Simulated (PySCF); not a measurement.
A PySCF script (with the pyscf-properties extension) for the NMR shieldings of SMILES F[C@@H]1[GeH2][S]C=C(C#C)CC1, C₇H₉FGeS, on a GFN2-xTB geometry:

```python
import basis_set_exchange as bse
import numpy as np
from pyscf import gto, dft
from pyscf.prop import nmr

atoms = """
C     3.298910   -0.137551   -1.342700
C     2.358735    0.215862   -0.684303
C     1.234503    0.583040    0.094379
C     0.737275    1.816953   -0.040328
S    -0.686799    2.450047    0.803006
Ge   -2.136246    0.974666   -0.005654
C    -1.738746   -0.899261    0.617493
F    -2.644940   -1.703416   -0.062990
C    -0.327021   -1.391822    0.352053
C     0.708058   -0.475734    1.024189
H     4.126319   -0.431338   -1.916744
H     1.218014    2.544605   -0.676331
H    -2.083964    0.992803   -1.516823
H    -3.511892    1.394672    0.447254
H    -1.987244   -1.010957    1.679978
H    -0.153992   -1.425284   -0.726942
H    -0.233551   -2.411985    0.732394
H     0.258268    0.000679    1.900866
H     1.554507   -1.076729    1.361231
"""
names = dict.fromkeys(["C", "S", "Ge", "F", "H"], "pcSseg-1")
basis = {el: gto.basis.parse(bse.get_basis(n, elements=[el], fmt="nwchem")) for el, n in names.items()}
mol = gto.M(atom=atoms, basis=basis, charge=0, verbose=0)
mf = dft.RKS(mol, xc="PBE0")
mf.grids.level = 2
mf.grids.alignment = dft.numint.BLKSIZE   # the property module wants whole blocks of grid points
mf.conv_tol = 1e-9
mf.kernel()

calc = nmr.RKS(mf)   # GIAO
C = mf.mo_coeff
Co = C[:, mf.mo_occ > 0]
resp = mf.gen_response(singlet=True, hermi=2)
def vind(x):   # induced exchange potential for any number of trial vectors
    d = np.einsum("pi,xij,qj->xpq", C, 2 * x.reshape(-1, C.shape[1], Co.shape[1]), Co, optimize=True)
    return np.einsum("xpq,pi,qj->xij", resp(d - d.transpose(0, 2, 1)), C, Co, optimize=True).ravel()
mo1, _ = nmr.rhf.solve_mo1(calc, with_cphf=vind)
sigma = calc.kernel(mo1)
for i, s in enumerate(sigma):   # ppm
    w = np.linalg.eigvalsh((s + s.T) / 2)
    print("%2d %-2s iso %8.1f  s11 %8.1f  s22 %8.1f  s33 %8.1f" % (i, mol.atom_pure_symbol(i), w.mean(), *w))
```

**Question.** What are the results?

**Answer.** 
```
 0 C  iso     98.2  s11     40.3  s22     50.8  s33    203.6
 1 C  iso     98.1  s11     -8.9  s22      3.3  s33    300.0
 2 C  iso     47.0  s11    -68.8  s22     59.6  s33    150.3
 3 C  iso     44.8  s11    -58.5  s22     52.4  s33    140.4
 4 S  iso    618.2  s11    454.6  s22    602.1  s33    797.8
 5 Ge iso   1448.9  s11   1355.8  s22   1469.3  s33   1521.8
 6 C  iso     91.2  s11     48.6  s22     68.2  s33    156.8
 7 F  iso    389.7  s11    344.3  s22    393.3  s33    431.5
 8 C  iso    153.0  s11    142.8  s22    148.7  s33    167.4
 9 C  iso    157.4  s11    141.5  s22    159.6  s33    171.1
10 H  iso     28.9  s11     24.7  s22     25.0  s33     37.0
11 H  iso     24.8  s11     20.1  s22     25.4  s33     28.8
12 H  iso     27.2  s11     21.0  s22     22.4  s33     38.3
13 H  iso     26.9  s11     20.1  s22     21.4  s33     39.2
14 H  iso     26.6  s11     24.3  s22     27.3  s33     28.3
15 H  iso     29.8  s11     26.8  s22     29.2  s33     33.5
16 H  iso     29.1  s11     24.0  s22     27.8  s33     35.5
17 H  iso     29.4  s11     26.6  s22     29.3  s33     32.2
18 H  iso     29.2  s11     24.1  s22     27.9  s33     35.8
```

These numbers come from an equivalent density-fitted implementation of the same equations, which agrees with the script to about 0.01 ppm for H and up to a few tenths of a ppm for heavy atoms, so last digits may differ.

Relativistic effects, spin–orbit coupling among them, are left out; they matter for Ge and for the light atoms bonded to it.

Size and cost of the density-fitted run: 246 basis functions, 120 s wall time on 1 thread of an Arm Neoverse N1, shared host; peak memory 1.1 GiB.
